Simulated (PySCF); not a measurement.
AsGaH6O, neutral, multiplicity 1.

```xyz
9

Ga    -0.9162    -0.1687     0.9274
H     -0.2976    -1.2058     1.9356
H     -2.2153    -0.3564     0.0744
O     -0.4331     1.5736     1.1168
H      0.2113     1.7174     1.8163
As     0.9055    -0.2249    -1.1091
H      2.2768     0.2584    -0.6922
H      0.6251     0.8912    -2.0876
H      1.3867    -1.2406    -2.1297
```
Charge 0, spin multiplicity 1.

Coordinates come from a PBE0-D3(BJ)/def2-SVP optimisation. The structure was generated by enumeration; whether it is a known compound was not checked.

Computed with PBE0/pcSseg-1 (PySCF). Non-relativistic, no solvent.

Computed absolute GIAO shielding of each atom: isotropic value and principal components (ppm):
| atom | σ(iso) | σ11 | σ22 | σ33 | span |
|---|---|---|---|---|---|
| Ga1 | 1463.6 | 1311.3 | 1521.8 | 1557.7 | 246.4 |
| H2 | 26.2 | 20.1 | 21.8 | 36.7 | 16.5 |
| H3 | 26.4 | 20.1 | 22.3 | 36.8 | 16.7 |
| O4 | 295.6 | 250.0 | 289.4 | 347.3 | 97.4 |
| H5 | 30.8 | 23.9 | 25.4 | 43.1 | 19.2 |
| As6 | 1805.1 | 1770.6 | 1821.9 | 1822.9 | 52.3 |
| H7 | 28.1 | 21.7 | 22.7 | 39.8 | 18.1 |
| H8 | 27.9 | 21.5 | 22.5 | 39.7 | 18.2 |
| H9 | 27.7 | 20.9 | 21.3 | 41.0 | 20.2 |
